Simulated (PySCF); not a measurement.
Identify the unknown among the candidates.

All candidates are C7H12O2S.

- NMR, other nuclei: isotropic shieldings of nuclei other than C and H, by class: 130 (1 O), 153 (1 O), 205 (1 S) ppm [GIAO PBE0/pcSseg-1]
- 1H NMR: chemical shifts (computed TMS as zero) by class: 6.03 (1 H), 5.84 (1 H), 5.75 (1 H), 3.03 (1 H), 2.90 (1 H), 2.51 (1 H), 2.19 (1 H), 2.14 (1 H), 1.97 (1 H), 1.96 (1 H), 1.89 (1 H), 1.22 (1 H) ppm [GIAO PBE0/pcSseg-1]
- Rotational structure: rotational constants A, B, C: 1.695, 1.113, 0.822 GHz [GFN2-xTB]
- 13C NMR: chemical shifts (computed TMS as zero) by class: 136.7 (1 C), 132.1 (1 C), 77.0 (1 C), 61.9 (1 C), 33.2 (1 C), 30.0 (1 C), 27.6 (1 C) ppm [GIAO PBE0/pcSseg-1]
- Dipole: 4.77 D [PBE0/pcSseg-1]

Gas-phase values; electronic properties from PySCF, density fitting. Levels stand in brackets. The structure is a single GFN2-xTB conformer in the gas phase; no vibrational or solvent corrections. NMR classes are plain means over equivalent atoms (diastereotopic ones count apart unless rotation or inversion swaps them), as if these changed places fast.

Question: Which candidate is it?
A. `C=C/C(=C\C)S(=O)(=O)CC`
B. `C=C[C@H]1CCCCS1(=O)=O`
C. `CS(=O)(=O)/C=C\C1CCC1`
D. `CC[C@@H]1C[C@@H]2O[C@H]1OCS2`

Answer: B. It is `C=C[C@H]1CCCCS1(=O)=O`. Numbering: `[CH2:1]=[CH:2][C@H:3]1[CH2:4][CH2:5][CH2:6][CH2:7][S:8]1(=[O:9])=[O:10]`. 7 carbons fall into 7 classes; from least to most shielded: alkene CH carbon [C2] (136.7 ppm), terminal =CH2 carbon [C1] (132.1 ppm), ring sp3 carbon bound to sulfur [C3] (77.0 ppm), ring sp3 carbon bound to sulfur [C7] (61.9 ppm), ring CH2 carbon [C4] (33.2 ppm), ring CH2 carbon [C5] (30.0 ppm), ring CH2 carbon [C6] (27.6 ppm). Hydrogen classes from least to most shielded: 1 H on an alkene CH carbon, C2 (6.03 ppm), 1 H on a terminal =CH2 carbon, C1 (5.84 ppm), 1 H on a terminal =CH2 carbon, C1 (5.75 ppm), 1 H on an sp3 carbon bound to sulfur, C7 (3.03 ppm), 1 H on an sp3 carbon bound to sulfur, C3 (2.90 ppm), 1 H on an sp3 carbon bound to sulfur, C7 (2.51 ppm), 1 H on a ring CH2 carbon, C4 (2.19 ppm), 1 H on a ring CH2 carbon, C6 (2.14 ppm), 1 H on a ring CH2 carbon, C4 (1.97 ppm), 1 H on a ring CH2 carbon, C6 (1.96 ppm), 1 H on a ring CH2 carbon, C5 (1.89 ppm), 1 H on a ring CH2 carbon, C5 (1.22 ppm). The other shieldings belong to: 130 ppm, sulfonyl oxygen [O9]; 153 ppm, sulfonyl oxygen [O10]; 205 ppm, sulfonyl sulfur [S8]. The optimised geometry has point group C1 and is an asymmetric top.

The others, at the same levels:
- `C=C/C(=C\C)S(=O)(=O)CC` fails: its computed 13C shifts are 146.4 (1 C), 143.6 (1 C), 131.8 (1 C), 130.7 (1 C), 52.7 (1 C), 16.4 (1 C), 10.1 (1 C) ppm, 1H shifts are 7.12 (1 H), 6.98 (1 H), 6.84 (1 H), 5.85 (1 H), 2.91 (2 H), 2.11 (3 H), 0.98 (3 H) ppm and rotational constant A is 1.385 GHz (against 1.695 GHz).
- `CS(=O)(=O)/C=C\C1CCC1` fails: it has 6 carbon classes against 7; its computed 13C shifts are 158.7 (1 C), 138.7 (1 C), 48.7 (1 C), 34.4 (1 C), 29.7 (2 C), 17.8 (1 C) ppm, 1H shifts are 6.78 (1 H), 6.14 (1 H), 4.48 (1 H), 2.63 (3 H), 2.59 (2 H), 2.04 (1 H), 1.83 (2 H), 1.83 (1 H) ppm and rotational constant A is 2.754 GHz (against 1.695 GHz).
- `CC[C@@H]1C[C@@H]2O[C@H]1OCS2` fails: its computed 13C shifts are 111.6 (1 C), 87.9 (1 C), 66.2 (1 C), 47.2 (1 C), 43.5 (1 C), 32.0 (1 C), 14.6 (1 C) ppm, 1H shifts are 5.62 (1 H), 5.47 (1 H), 5.12 (1 H), 4.87 (1 H), 2.48 (1 H), 2.20 (1 H), 2.13 (1 H), 1.61 (1 H), 1.05 (3 H), 1.02 (1 H) ppm and rotational constant A is 2.322 GHz (against 1.695 GHz).

Each candidate is one conformer, not necessarily the lowest. The conformers computed, where there is a choice (atom-mapped SMILES and torsion angles):
- `[CH2:1]=[CH:2]/[C:3](=[CH:4]\[CH3:5])[S:6](=[O:7])(=[O:8])[CH2:9][CH3:10]`: C1–C2–C3–C4 -159°, C2–C3–S6–O7 174°, C3–S6–C9–C10 63°
- `[CH3:1][S:2](=[O:3])(=[O:4])/[CH:5]=[CH:6]\[CH:7]1[CH2:8][CH2:9][CH2:10]1`: C1–S2–C5–C6 -177°, C5–C6–C7–C8 -161°

The conformers of `C=C[C@H]1CCCCS1(=O)=O` and `CC[C@@H]1C[C@@H]2O[C@H]1OCS2` aren't listed.

Cost: 4 timed runs behind this (PBE0/pcSseg-1 NMR shielding; inputs of 22 atoms) needed 54 to 99 s of wall time each, on one thread of Arm Neoverse V1 (where recorded). Some hosts were shared with other jobs.
